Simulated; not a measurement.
Reactions of `C[S][Cd][NH2]`.

Program: an electronic-structure code. Geometries: PBE0-D4/def2-TZVP. ΔE: electronic, gas phase. CCSD(T)/CBS adds triple-zeta CCSD(T) − MP2 to the extrapolated MP2 energy (def2 sets, frozen cores). This one scheme is used for every species, atoms too. Functionals use def2-TZVPP. Open shells (•) are unrestricted, without spin–orbit coupling. Spin–orbit coupling would lower the free atoms: a little for C, S. Elements past krypton have def2 core potentials. For Cd, Mo outer-core shells are correlated without core-valence functions, so the limit isn't a true one: a few kJ/mol of doubt a bond, and 10 to 20 or more in all where bonds break to atoms. One conformer a species, not always the lowest.

```csv
reaction,HF/CBS(def2) (eV),revPBE-D4 (eV),B2PLYP (eV),LDA (SPW92) (eV),CCSD(T)/CBS(def2) (eV)
`C[S][Cd][NH2]` + H₂O → `C[S][Cd][OH]` + NH₃,-0.26,-0.19,-0.20,-0.14,-0.17
`C[S][Cd][NH2]` + HCl → `C[S][Cd][Cl]` + NH₃,-1.74,-1.31,-1.38,-1.24,-1.40
`C[S][Cd][NH2]` + CH₃SH → `C[S][Cd][S]C` + NH₃,-1.01,-0.93,-0.90,-0.89,-0.95
`C[S][Cd][NH2]` + `C[N]=[Mo](=[O])([OH])[F]` → `C[N]=[Mo](=[O])([F])[O]C` + `[NH2][Cd][SH]`,0.07,0.20,0.14,0.15,0.18
`C[S][Cd][NH2]` → C• + Cd (atom) + 5 H• + N• + S•,19.40,28.14,27.81,32.72,28.31
```

Largest T1 diagnostic: 0.022, for `C[N]=[Mo](=[O])([OH])[F]`.

Wall times of runs on species here: PBE0-D4/def2-TZVP vibrational analysis (10 runs), 0.8 s to 3.4 min each. They ran on 2 to 8 threads of various AMD EPYC, Arm Neoverse and Intel Xeon processors (where recorded), plus one NVIDIA H100 GPU for one of the runs. Some shared hosts and GPUs; development build.
